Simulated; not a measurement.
Species: Bi3+. Configuration: [Xe] 4f14 5d10 7s2 (not the ground configuration). Calculated with a radial shooting solver on a logarithmic mesh with Libxc functionals: scalar-relativistic Kohn-Sham, MS2 meta-GGA, spin-polarised, spherical densities, finite nucleus; meta-GGA in the generalised Kohn-Sham scheme; Fermi nuclear charge, rms radius 5.5211 fm.

Normalised radial functions P(r) = r R(r), r in bohr:

```
   r/bohr * 4f, o 7s (the largest magnitude, 1.55, reaches the edge; | marks zero, & curves that meet)
0.0007093                             &
 0.001137                             &
 0.001823                             *o
 0.002923                             *o
 0.004649                             *o
 0.007453                             *o
  0.01195                             *o
  0.01915                             &
  0.03071                            o*
  0.04923                            o|*
  0.07893                             o  *
   0.1265                             | o      *
   0.2029                            o|                   *
   0.3252                           o |                          *
   0.5214                             |  o                  *
   0.8359                             | o      *
     1.34                       o     | *
    2.149                            o*
    3.445                             *         o
    5.522                             *     o
    8.853                             &
```

4f: eigenvalue -192.03 eV, 0 radial nodes, <r> = 0.441 bohr, 90 % of the charge inside 0.697 bohr. 7s: eigenvalue -19.903 eV, 6 radial nodes at r = 0.0183, 0.0739, 0.190, 0.425, 0.949, 2.26 bohr, <r> = 3.97 bohr, 90 % of the charge inside 5.48 bohr.

Run time: the calculation behind this needed 0.28 s of wall time on one thread (processor not recorded).
